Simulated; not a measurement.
System: C3H5Cl, charge 0, singlet. C3H5Cl (2-chloroprop-1-ene, SMILES C=C(Cl)C).
B3LYP-D3(BJ)/def2-TZVP minimum from the program:
```
C
C 1 1.3238
H 2 1.0798 1 122.22
H 2 1.0821 3 118.17 1 180.00
C 1 1.4915 2 126.62 3 180.00
H 5 1.0899 1 110.23 2 0.00
H 5 1.0919 6 108.94 1 121.60
H 5 1.0919 6 108.94 7 116.80
Cl 1 1.7579 2 119.75 3 0.00
```
Charge 0, spin multiplicity 1.

Total energies in hartree. Radicals and triplets start from unrestricted determinants; spin-orbit coupling is neglected. Cores are frozen in correlated methods. No relativity. For partners of very few electrons the exact lower level stands in for a higher one.

```csv
species,HF/cc-pV(T+d)Z,CCSD(T)/cc-pV(T+d)Z,HF/cc-pV(Q+d)Z,CCSD(T)/cc-pV(Q+d)Z,CCSD(T)/cc-pV(D+d)Z,CCSDT(Q)/cc-pV(D+d)Z
1: C3H5Cl (SMILES C=C(C)Cl),-576.05678,-576.82322,-576.06790,-576.88126,-576.62673,-576.62901
2: C (triplet),-37.69157,-37.78076,-37.69331,-37.78654,-37.76038,-37.76071
3: Cl (doublet),-459.48556,-459.67356,-459.48916,-459.69449,-459.60403,-459.60445
4: H (doublet),-0.49981,-0.49981,-0.49995,-0.49995,-0.49928,-0.49928
```

**Question.** Work out the enthalpy of formation at 298 K (by atomisation, with harmonic B3LYP-D3(BJ) thermal terms and the atoms' measured values of the G2/97 table; no spin-orbit terms) in kcal/mol: take Hartree-Fock from cc-pV(Q+d)Z, extrapolate the CCSD(T) correlation energy as X^-3 (X = 3, 4), and add CCSDT(Q) - CCSD(T) in cc-pV(D+d)Z. The further terms named in the bracket sum to +1.33505 hartree. 1 hartree = 627.51 kcal/mol.

**Answer.** 
Species 1: correlation (64·(-0.81336) - 27·(-0.76644))/37 = -0.84760; step -0.00228; E1 = -576.06790 + (-0.84760) + (-0.00228) = -576.91778
Species 2: correlation (64·(-0.09323) - 27·(-0.08919))/37 = -0.09618; step -0.00033; E2 = -37.69331 + (-0.09618) + (-0.00033) = -37.78982
Species 3: correlation (64·(-0.20533) - 27·(-0.18800))/37 = -0.21798; step -0.00042; E3 = -459.48916 + (-0.21798) + (-0.00042) = -459.70756
Species 4: correlation (64·(0.00000) - 27·(0.00000))/37 = 0.00000; step +0.00000; E4 = -0.49995 + (0.00000) + (+0.00000) = -0.49995
+1·E1 -3·E2 -1·E3 -5·E4 +1.33505 = -0.00596 hartree = -3.7 kcal/mol. Measured: -5.0 kcal/mol, -21.0 kJ/mol (CRC Handbook, as tabulated in the package chemicals); atomic spin-orbit terms, which the calculations lack, would raise the computed values. The composite differs from it by +1.3 kcal/mol; core, relativistic and spin-orbit terms are not in it.
